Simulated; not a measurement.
Species: F2Ga, SMILES `[F][Ga][F]` (charge 0, multiplicity 2).

Problem. Give a relaxed geometry from B3LYP-D3(BJ)/def2-TZVP.

Solution. The end point of this relaxation, a bent molecule with two equal Ga–F bonds.
Z-matrix (Å, degrees):
```
Ga
F 1 1.7703
F 1 1.7703 2 117.20
```
